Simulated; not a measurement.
Reactions of `BN[SiH2]C`.

Computed with an electronic-structure code on PBE0-D4/def2-TZVP structures; ΔE is electronic, products minus reactants. CCSD(T)/CBS adds triple-zeta CCSD(T) − MP2 to the extrapolated MP2 energy (def2 sets, frozen cores). This one scheme is used for every species. Functionals use def2-TZVPP. For Ge outer-core shells are correlated without core-valence functions, which leaves a few kJ/mol of doubt a bond. Scalar relativity is left out up to krypton. One conformer a species, not always the lowest.

| reaction | ωB97M-V (eV) | r2SCAN-D4 (eV) | CCSD(T)/CBS(def2) (eV) |
| --- | --- | --- | --- |
| `BN[SiH2]C` + `OCCO` → `BOCCO` + `C[SiH2]N` | 0.03 | 0.04 | 0.02 |
| `BN[SiH2]C` + CH₃OH → `BOC` + `C[SiH2]N` | -0.09 | -0.10 | -0.08 |
| `BN[SiH2]C` + `C=C([SiH3])S` → `BSC(=C)[SiH3]` + `C[SiH2]N` | 0.39 | 0.34 | 0.36 |
| `BN[SiH2]C` + `B1N[SiH2]1` → `BN1B[SiH2]1` + `C[SiH2]N` | 0.58 | 0.58 | 0.56 |
| `BN[SiH2]C` + `[CH3][GeH2][O]C=S` → `B[O][GeH2][CH3]` + `C[SiH2]NC=S` | -0.52 | -0.51 | -0.52 |

Largest T1 diagnostic: 0.016, for `C[SiH2]NC=S`.

Wall times of runs on species here (6 to 12 atoms): PBE0-D4/def2-TZVPP single point (13 runs), 1 to 5 s each; PBE0-D4/def2-TZVP vibrational analysis (7 runs), 28 s to 3.8 min each. They ran on 2 to 4 threads of various AMD EPYC and Arm Neoverse processors (where recorded). Some hosts were shared with other jobs. The program was a development build.
